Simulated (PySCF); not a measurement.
Spinor energies of At⁵⁷⁺ (astatine, charge +57)

Start: [Ar] 3d10. Calculated with PySCF 2.14 in an even-tempered Gaussian basis (15 s from 17 bohr⁻², ratio 2.8; 13 p from 22 bohr⁻², ratio 2.8; 8 d from 22 bohr⁻², ratio 2.8; 3 f from 82 bohr⁻², ratio 3): generalised Hartree-Fock with the X2C-1e Hamiltonian and a Gaussian nucleus; one run each with spin-orbit coupling (SO) switched off, then screened by Boettger's factors.

```tsv
spinor shell	electrons	ε, spin-free (eV)	ε, screened SO (eV)	weight of nominal j (screened SO)	rms radius, screened SO (bohr)
1s1/2	2	-99700.6	-99655.9	1.000	0.0172
2s1/2	2	-20946.1	-20933.0	1.000	0.0693
2p1/2	2	-18348.0	-20252.8	1.000	0.0584
2p3/2	4	-18348.0	-17633.9	1.000	0.0670
3s1/2	2	-7505.5	-7501.9	1.000	0.174
3p1/2	2	-6748.0	-7203.7	1.000	0.165
3d3/2	4	-6036.0	-6115.4	1.000	0.157
3d5/2	6	-6036.0	-5982.2	1.000	0.161
```

(1) Where does 3p3/2 lie, and what is the 3p spin-orbit splitting (screened SO)?

| quantity | spin-free | screened SO |
| --- | --- | --- |
| E (hartree) | -20186.17041 | -20232.65224 |
| M_J | 0 | 0 |
| ⟨J²⟩ | 0.000 | 0.000 |
| ⟨L²⟩ | 0.000 | 0.116 |
| ⟨S²⟩ | 0.000 | 0.116 |

Breit and QED terms are absent; they matter most for the inner s and p1/2 levels.

Densities and radii are taken from the X2C orbitals without a picture-change correction, which distorts them close to the nucleus.

Without spin-orbit coupling the j labels of p, d and f shells carry no meaning; the spin-free column gives the mean over the occupied spinors of each nl shell.

Answers

(1) At -6573.4 eV, 630.29 eV above 3p1/2.
